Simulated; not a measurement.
Input (CCSD(T)/def2-SVPD):

Input:
```yaml
crystal:
  periodic: [false, false, false]
  atoms:
    - {symbol: Cs, position_ang: [-0.00000000, -0.00000000, -1.53295589]}
    - {symbol: Ag, position_ang: [0.00000000, 0.00000000, 1.79388456]}
basis:
  gaussian:
    orbitals: def2-SVPD
magnetization: {spin_polarized: true, initial_magnetization: 2}
correlation: {method: ccsd_t, electrons: outside_noble_gas}
```

Output:

```
Functional definition: HF
integrals: 0.05 GiB planned
584 factors; integrals over basis functions are off by at most 5.7e-4 eV
mean field: 0.15 GiB planned
mean field evaluation 1: about -4513.3970 eV, gradient 1.7e1 eV
mean field evaluation 2: about -4513.4641 eV, gradient 1.7e1 eV
mean field evaluation 4: about -4514.8915 eV, gradient 1.0e0 eV
mean field evaluation 8: about -4514.9259 eV, gradient 2.8e-1 eV
mean field evaluation 16: about -4514.9313 eV, gradient 8.9e-5 eV
mean field evaluation 32: about -4513.6162 eV, gradient 1.8e-1 eV
mean field evaluation 64: about -4514.4607 eV, gradient 5.8e-1 eV
mean field evaluation 96: about -4514.8799 eV, gradient 8.5e-1 eV
mean field evaluation 128: about -4514.5377 eV, gradient 3.7e-5 eV
mean field evaluation 160: about -4514.5377 eV, gradient 3.4e-5 eV
mean field evaluation 192: about -4505.9022 eV, gradient 2.4e1 eV
mean field evaluation 224: about -4511.6604 eV, gradient 4.0e-1 eV
mean field evaluation 256: about -4513.6397 eV, gradient 2.0e-2 eV
mean field evaluation 288: about -4513.6184 eV, gradient 1.8e0 eV
mean field evaluation 320: about -4513.6352 eV, gradient 1.2e-1 eV
mean field evaluation 352: about -4508.5311 eV, gradient 3.0e0 eV
mean field evaluation 384: about -4506.1772 eV, gradient 5.0e0 eV
mean field evaluation 416: about -4509.5121 eV, gradient 1.8e0 eV
mean field evaluation 448: about -4514.5356 eV, gradient 6.4e-2 eV
mean field evaluation 480: about -4514.5377 eV, gradient 1.9e-3 eV
mean field evaluation 512: about -4512.9240 eV, gradient 5.1e-1 eV
mean field evaluation 544: about -4510.9737 eV, gradient 7.0e-4 eV
mean field evaluation 576: about -4510.9241 eV, gradient 9.4e-2 eV
mean field evaluation 608: about -4510.9257 eV, gradient 3.1e-4 eV
mean field evaluation 640: about -4512.9691 eV, gradient 3.1e0 eV
mean field evaluation 672: about -4513.0690 eV, gradient 2.7e0 eV
mean field evaluation 704: about -4513.6378 eV, gradient 3.6e-2 eV
mean field evaluation 736: about -4513.6978 eV, gradient 1.4e0 eV
mean field evaluation 768: about -4511.9002 eV, gradient 2.3e0 eV
mean field evaluation 800: about -4512.5408 eV, gradient 5.8e-1 eV
mean field -4514.93127138 eV, -165.9206638930 hartree, gradient 6.1e-6 eV, S^2 2.002773; 18 other end points of the search recorded, 0 dependent functions left out
determinant -4514.93127138 eV, -165.9206638930 hartree, with singles and doubles -4521.16084446 eV, -166.1495964811 hartree
determinant -4514.53771994 eV, -165.9062011442 hartree, with singles and doubles -4520.77643046 eV, -166.1354695271 hartree
determinant -4513.63978865 eV, -165.8732027781 hartree, with singles and doubles -4519.90579413 eV, -166.1034742320 hartree
determinant -4513.63786204 eV, -165.8731319762 hartree, with singles and doubles -4519.85749218 eV, -166.1016991682 hartree
determinant -4513.52749437 eV, -165.8690760395 hartree, with singles and doubles -4519.80092683 eV, -166.0996204301 hartree
determinant -4512.91181353 eV, -165.8464501857 hartree, with no singles and doubles
determinant -4512.86852410 eV, -165.8448593285 hartree, with no singles and doubles
determinant -4511.60295418 eV, -165.7983504918 hartree, with singles and doubles -4517.56729361 eV, -166.0175359231 hartree
determinant -4514.93127138 eV, -165.9206638930 hartree, with singles and doubles -4521.17028667 eV, -166.1499434758 hartree
determinant -4514.53771994 eV, -165.9062011442 hartree, with singles and doubles -4520.78616006 eV, -166.1358270832 hartree
determinant -4513.63978865 eV, -165.8732027781 hartree, with singles and doubles -4519.91742312 eV, -166.1039015896 hartree
determinant -4513.63786204 eV, -165.8731319762 hartree, with singles and doubles -4519.86508129 eV, -166.1019780628 hartree
determinant -4513.52749437 eV, -165.8690760395 hartree, with singles and doubles -4519.81011924 eV, -166.0999582448 hartree
determinant -4514.93127138 eV, -165.9206638930 hartree, with singles and doubles -4521.17073118 eV, -166.1499598113 hartree
determinant -4514.53771994 eV, -165.9062011442 hartree, with singles and doubles -4520.78726507 eV, -166.1358676918 hartree
8 core orbitals not correlated
reference -4514.93127138 eV, -165.9206638930 hartree; 7, 5 occupied and 46, 48 virtual orbitals, 584 factors
second order -6.43041467 eV of doubles, -0.00000000 eV of singles
coupled cluster: 0.17 GiB planned
cycle   1  -6.23945714 eV  change    2.7e-6 eV  update   4.3e-6
perturbative correction -0.15576755 eV, -0.0057243520 hartree
Total energy: -4521.32649608 eV, -166.1556840656 hartree
```

This state (charge 0, triplet) is run at the relaxed geometry of the species with charge 0 and multiplicity 1, and is a spin state other than that species' own.
